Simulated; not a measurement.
Reactions of `[Cu][I]`.

Program: an electronic-structure code. Geometries: PBE0-D4/def2-TZVP. ΔE: electronic, gas phase. CBS: MP2 limit from def2 TZ/QZ plus the TZ coupled-cluster correction, frozen cores. This one scheme is used for every species, atoms too. Functionals use def2-TZVPP. No spin–orbit coupling; open shells (•) take unrestricted orbitals. Spin–orbit coupling would lower the free atoms: strongly for I. Elements past krypton have def2 core potentials. For Ag, Br, I outer-core shells are correlated without core-valence functions, so the limit isn't a true one: a few kJ/mol of doubt a bond, and 10 to 20 or more in all where bonds break to atoms. Scalar relativity is left out up to krypton. Each species was taken in one conformer, which may not be the lowest.

```tsv
reaction	HF/CBS(def2) (kJ/mol)	MP2/CBS(def2) (kJ/mol)	B97M-V (kJ/mol)	CCSD(T)/def2-SVP (kJ/mol)	CCSD(T)/CBS(def2) (kJ/mol)
`[Cu][I]` + HBr → `[Cu][Br]` + HI	18	25	17	25	22
`[Cu][I]` + `[SiH3]N[SiH3]` → `[SiH3][N]([SiH3])[Cu]` + HI	205	153	141	146	157
`[Cu][I]` + `OC(Cl)Br` → `[Cu][Br]` + `OC(Cl)I`	22	15	16	24	15
`[Cu][I]` + trimethylsilanol → `C[Si](C)(C)[O][Cu]` + HI	193	156	143	144	157
`[Cu][I]` + `[SiH3][N]([SiH3])[Ag]` → `[SiH3][N]([SiH3])[Cu]` + `[Ag][I]`	-16	-29	-28	-23	-24
`[Cu][I]` + `CC(C)OC(C)(C)C` → `CC(C)(C)[O][Cu]` + `CC(C)I`	196	130	128	162	139
`[Cu][I]` + `[Cu][Br]` → `[Cu][Cu]` + `BrI`	317	265	195	268	241
`[Cu][I]` + tert-butanol → `CC(C)(C)[O][Cu]` + HI	230	183	155	172	181
`[Cu][I]` → Cu• + I•	198	331	281	281	312
`[Cu][I]` + `Fc1ccccc1` → `[Cu][c]1ccccc1` + `FI`	372	282	257	323	285
```

Largest T1 diagnostic: 0.029, for `CC(C)(C)[O][Cu]`, so its coupled-cluster energy is less sure.

Wall-clock times of runs on species here (2 to 24 atoms): PBE0-D4/def2-TZVPP single point (21 runs), 0.35 to 22 s each on 2 to 4 threads, plus one NVIDIA H100 GPU for 4 of the runs; PBE0-D4/def2-TZVP vibrational analysis (19 runs), 3.5 s to 4.7 min each on 2 to 4 threads, plus one NVIDIA H100 GPU for 4 of the runs. They ran on various AMD EPYC, Arm Neoverse and Intel Xeon processors (where recorded). Some hosts and some GPUs were shared, and the program was a development build.
